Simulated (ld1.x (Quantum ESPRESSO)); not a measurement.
# Plane-wave convergence, ultrasoft potential for Ir

Ir, ultrasoft, made with ld1.x (Quantum ESPRESSO) 7.5 (LDA (PZ), fully relativistic). Core [Kr] 4d10 4f14, reference 5s2 5p6 5d7 6s0 6p0 (charge +2). Waves: 5s (bound): rcut 1.25, rcutus 1.30 bohr; 6s (bound, empty): rcut 1.25, rcutus 1.30 bohr; 5p (bound): rcut 1.45, rcutus 1.55 bohr; 6p (bound, empty): rcut 1.45, rcutus 1.55 bohr; 5d (bound): rcut 2.10, rcutus 2.35 bohr; 5d channel at 2.65 Ry: rcut 2.10, rcutus 2.35 bohr. Local part: all-electron potential smoothed inside 2.00 bohr (lloc = -1). Core correction: a·sin(br)/r model core inside 0.85 bohr. Augmentation charge: PSQ, inside the norm-conserving radii.

Open shells are filled in proportion to 2j + 1 (rel_dist='average').

The pseudo-atom Hamiltonian at the reference potential is diagonalised in spherical Bessel functions j_l(qr) that vanish at 20 bohr, with q² up to the cutoff. All-electron valence levels (Ry): 5s -8.5131, 6s -1.6074, 5p1/2 -6.0769, 6p1/2 -1.1271, 5p3/2 -5.0673, 6p3/2 -1.0194, 5d3/2 -1.8745, 5d5/2 -1.7770.

How do the lowest levels (Ry) of each channel move with the cutoff, and are there ghosts?

| cutoff (Ry) | s #1 | s #2 | s #3 | p1/2 #1 | p1/2 #2 | p3/2 #1 | p3/2 #2 | p3/2 #3 | d3/2 #1 | d3/2 #2 | d5/2 #1 | f #1 | Σ f·Δε (mRy) |
| --- | --- | --- | --- | --- | --- | --- | --- | --- | --- | --- | --- | --- | --- |
| 8 | -7.7357 | -1.4659 | -0.5288 | -4.7618 | -0.8967 | -4.0342 | -0.8481 | -0.3609 | -1.0971 | -0.4013 | -1.0794 | -0.3000 | 13419.9 |
| 15 | -8.3529 | -1.5877 | -0.5601 | -5.8412 | -1.0362 | -4.8759 | -0.9678 | -0.3927 | -1.8541 | -0.5002 | -1.7576 | -0.3020 | 1691.7 |
| 25 | -8.4997 | -1.6055 | -0.5643 | -6.0555 | -1.0850 | -5.0507 | -1.0047 | -0.4026 | -1.8735 | -0.5013 | -1.7759 | -0.3023 | 139.5 |
| 45 | -8.5129 | -1.6057 | -0.5644 | -6.0760 | -1.1227 | -5.0667 | -1.0179 | -0.4064 | -1.8739 | -0.5014 | -1.7764 | -0.3023 | 5.0 |
| 60 | -8.5130 | -1.6057 | -0.5644 | -6.0767 | -1.1255 | -5.0671 | -1.0182 | -0.4065 | -1.8740 | -0.5014 | -1.7764 | -0.3023 | 1.5 |
| 90 | -8.5131 | -1.6058 | -0.5644 | -6.0768 | -1.1257 | -5.0672 | -1.0182 | -0.4065 | -1.8740 | -0.5014 | -1.7764 | -0.3023 | 0.4 |
| 400 | -8.5132 | -1.6058 | -0.5644 | -6.0769 | -1.1258 | -5.0673 | -1.0182 | -0.4065 | -1.8740 | -0.5014 | -1.7764 | -0.3023 | 0.0 |

Result: no extra level below or beside the all-electron valence levels (s, p1/2, p3/2, d3/2, d5/2, f tested); 10 mRy is reached at 35 Ry and 1 mRy at 70 Ry.

Its largest configuration-test error is -573 meV.

Cost: the run behind this needed 3.4 s of wall time on one thread (processor not recorded).
